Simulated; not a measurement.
Problem. The mean radii <r> (bohr) of the occupied orbitals of an atom or ion are listed with their occupations. Method: scalar-relativistic Kohn-Sham, r2SCAN, spin-polarised, spherical densities, finite nucleus; meta-GGA in the generalised Kohn-Sham scheme; Fermi nuclear charge, rms radius of each element as measured or else 0.836 A^(1/3) + 0.57 fm; computed with a radial shooting solver on a logarithmic mesh with Libxc functionals.

orbital  occ.      <r>
1s up       1  0.01016
1s down     1  0.01016
2s up       1  0.04261
2s down     1  0.04261
2p up       3  0.04255
2p down     3  0.04255
3s up       1   0.1110
3s down     1   0.1110
3p up       3   0.1200
3p down     3   0.1200
3d up       5   0.1106
3d down     5   0.1106
4s up       1   0.2361
4s down     1   0.2361
4p up       3   0.2628
4p down     3   0.2628
4d up       5   0.2707
4d down     5   0.2707
4f up       7   0.2563
4f down     7   0.2562
5s up       1   0.4570
5s down     1   0.4567
5p up       3   0.5139
5p down     3   0.5132
5d up       5   0.5567
5d down     4   0.5554
6s up       1   0.7875

Name the element and its charge. Open shells, if any, are filled with parallel spins first.

Solution. Z = 110, darmstadtium, charge +32: Ds32+ in [Xe] 4f14 5d9 6s1. The 1s radius gives Z: for a bare nucleus <r> = (2 gamma + 1)/(2Z) with gamma = sqrt(1 - (Z/c)^2), 0.009967 bohr for Z = 110, and screening makes it slightly larger (0.01016 here). The occupations add up to 78, and the charge is Z minus that.

Run time: the calculation behind this needed 0.2 s of wall time on one thread (processor not recorded).
